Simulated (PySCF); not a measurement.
Numbering as in the mapped SMILES `[O:1]=[C:2]([CH2:3][CH:4]([F:5])[F:6])[O:7][SiH3:8]`; H(Xn) means a hydrogen on atom n.

GIAO PBE0/pcSseg-1 shifts (PySCF 2.14, gas phase, non-relativistic, equivalent atoms averaged), each against references optimised in the same way as the molecule (H2O, TMS, CFCl3).

On the GFN2-xTB geometry: O1 446.8, O7 193.2, C2 175.2, C4 122.2, C3 44.8, F5/F6 -138.1, Si8 -37.2, H(C4) 6.78, H(Si8) 4.88, H(C3) 2.94 ppm.

**Question.** What changes on the PBE0-D3(BJ)/def2-SVP geometry?

**Answer.** 
```csv
atoms,δ (ppm),change
O1,453.3,+6.5
O7,207.2,+14.0
C2,176.2,+1.0
C4,117.4,-4.8
C3,41.3,-3.5
F5/F6,-135.1,+3.0
Si8,-31.1,+6.1
H(C4),6.27,-0.51
H(Si8),4.84,-0.04
H(C3),2.69,-0.25
```

Unscaled 19F shifts against computed CFCl3 carry errors that often reach 10 to 50 ppm.

Bonds between heavy atoms that differ most (equivalent bonds averaged): O7–Si8 1.676 → 1.726 Å, C2–O7 1.314 → 1.330 Å, C2–C3 1.519 → 1.504 Å, C3–C4 1.521 → 1.508 Å, O1–C2 1.201 → 1.207 Å. Mean change of bonds to hydrogen: C–H +0.006 Å, Si–H +0.030 Å.

Of two timed runs behind this (PBE0/pcSseg-1 NMR shielding; inputs of 14 atoms), the shorter took 61 s of wall time and the longer 69 s, on one thread of Intel Xeon at 2.5 GHz. The hosts were shared with other jobs.
